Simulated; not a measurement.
Reactions of C6H5Cu, SMILES `[Cu][c]1ccccc1`.

Isolated molecules relaxed with PBE0-D4/def2-TZVP; ΔE leaves out vibrations. CCSD(T)/CBS adds triple-zeta CCSD(T) − MP2 to the extrapolated MP2 energy (def2 sets, frozen cores). This one scheme is used for every species, atoms too. DFT in def2-TZVPP. Open shells (•) are unrestricted, without spin–orbit coupling. Spin–orbit coupling would lower the free atoms: a little for C. Elements past krypton have def2 core potentials. Bonds to Br, Cu, I are less sure, by a few kJ/mol each and by 10 to 20 or more in all where they break to atoms, as the def2 sets lack core-valence functions. Scalar relativity is left out up to krypton. One conformer a species, not always the lowest.

```tsv
reaction	CCSD(T)/CBS(def2) (kJ/mol)
`[Cu][c]1ccccc1` + `[SiH3]N[SiH3]` → `[SiH3][N]([SiH3])[Cu]` + `c1ccccc1`	-46
`[Cu][c]1ccccc1` + HI → `[Cu][I]` + `c1ccccc1`	-202
`[Cu][c]1ccccc1` + HBr → `[Cu][Br]` + `c1ccccc1`	-180
`[Cu][c]1ccccc1` + `CC(C)(C)O` → `CC(C)(C)[O][Cu]` + `c1ccccc1`	?
`[Cu][c]1ccccc1` + `C[Si](C)(C)O` → `C[Si](C)(C)[O][Cu]` + `c1ccccc1`	?
`[Cu][c]1ccccc1` → 6 C• + Cu• + 5 H•	5474
```

(1) Fill in the missing values. (An estimate is asked.)

Largest T1 diagnostic: 0.029, for `CC(C)(C)[O][Cu]`, so its coupled-cluster energy is less sure.

Answers

(1) Computed: `[Cu][c]1ccccc1` + `CC(C)(C)O` → `CC(C)(C)[O][Cu]` + `c1ccccc1`: -21.6 kJ/mol; `[Cu][c]1ccccc1` + `C[Si](C)(C)O` → `C[Si](C)(C)[O][Cu]` + `c1ccccc1`: -45.5 kJ/mol.

Wall times of runs on species here (2 to 15 atoms): PBE0-D4/def2-TZVPP single point (12 runs), 0.35 to 22 s each on 2 to 4 threads, plus one NVIDIA H100 GPU for 3 of the runs; PBE0-D4/def2-TZVP vibrational analysis (10 runs), 3.5 s to 3.6 min each on 2 to 4 threads, plus one NVIDIA H100 GPU for 4 of the runs. They ran on various AMD EPYC and Arm Neoverse processors (where recorded). Some hosts and some GPUs were shared, so the times are rough. The program was a development build.
